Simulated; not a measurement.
Values are calculated unless marked as measured or tabulated.
Spin-orbit splitting of the highest occupied p, d or f shell (eV) across the periodic table, ions of charge +2 in their NIST ground configurations, period by period with the f blocks last; some elements are not shown. Level of theory: Dirac Kohn-Sham, PBE, spin-unpolarised, spherical densities, finite nucleus; open shells fill j = l - 1/2 first; Fermi nuclear charge, rms radius of each element as measured or else 0.836 A^(1/3) + 0.57 fm (a radial shooting solver on a logarithmic mesh with Libxc functionals).

N 0.0298(2p)  O 0.0527(2p)  F 0.0869(2p)  Ne 0.136(2p)
Mg 0.291(2p)  Al 0.444(2p)  Si 0.650(2p)  P 0.0791(3p)  S 0.115(3p)  Cl 0.163(3p)  Ar 0.223(3p)
K 0.298(3p)  Ca 0.389(3p)  Sc 0.0360(3d)  Ti 0.0515(3d)  V 0.0709(3d)  Cr 0.0946(3d)  Mn 0.123(3d)  Fe 0.157(3d)  Co 0.198(3d)  Ni 0.245(3d)  Cu 0.300(3d)  Zn 0.363(3d)  Ga 0.466(3d)  Ge 0.588(3d)  As 0.400(4p)  Se 0.513(4p)  Br 0.647(4p)  Kr 0.801(4p)
Rb 0.979(4p)  Sr 1.18(4p)  Zr 0.155(4d)  Nb 0.199(4d)  Mo 0.249(4d)  Tc 0.307(4d)  Ru 0.372(4d)  Rh 0.445(4d)  Pd 0.526(4d)  Ag 0.617(4d)  Cd 0.717(4d)  In 0.873(4d)  Sn 1.05(4d)  Sb 0.872(5p)  Te 1.06(5p)  I 1.28(5p)  Xe 1.53(5p)
Cs 1.81(5p)  Ba 2.12(5p)  Lu 1.53(4f)  Hf 0.572(5d)  Ta 0.692(5d)  W 0.824(5d)  Re 0.972(5d)  Os 1.13(5d)  Ir 1.31(5d)  Pt 1.50(5d)  Au 1.70(5d)  Hg 1.92(5d)  Tl 2.25(5d)  Pb 2.61(5d)  Bi 2.68(6p)  Po 3.15(6p)  At 3.72(6p)  Rn 4.34(6p)
Fr 5.03(6p)  Ra 5.77(6p)  Lr 2.66(5f)  Rf 3.00(5f)  Db 1.47(6d)  Sg 1.70(6d)  Bh 1.95(6d)  Hs 2.23(6d)
La 0.243(5d)  Ce 0.288(4f)  Pr 0.346(4f)  Nd 0.407(4f)  Pm 0.472(4f)  Sm 0.541(4f)  Eu 0.617(4f)  Gd 0.357(5d)  Tb 0.785(4f)  Dy 0.878(4f)  Ho 0.978(4f)  Er 1.08(4f)  Tm 1.20(4f)  Yb 1.32(4f)
Ac 6.91(6p)  Th 0.595(5f)  Pa 0.636(6d)  U 0.763(5f)  Np 0.888(5f)  Pu 1.02(5f)  Am 1.16(5f)  Cm 1.30(5f)  Bk 1.46(5f)  Cf 1.62(5f)  Es 1.79(5f)  Fm 1.96(5f)  Md 2.15(5f)  No 2.34(5f)

Cost: 100 timed runs behind this needed 0.03 to 0.23 s of wall time each (median 0.11 s), on one thread (processor not recorded).
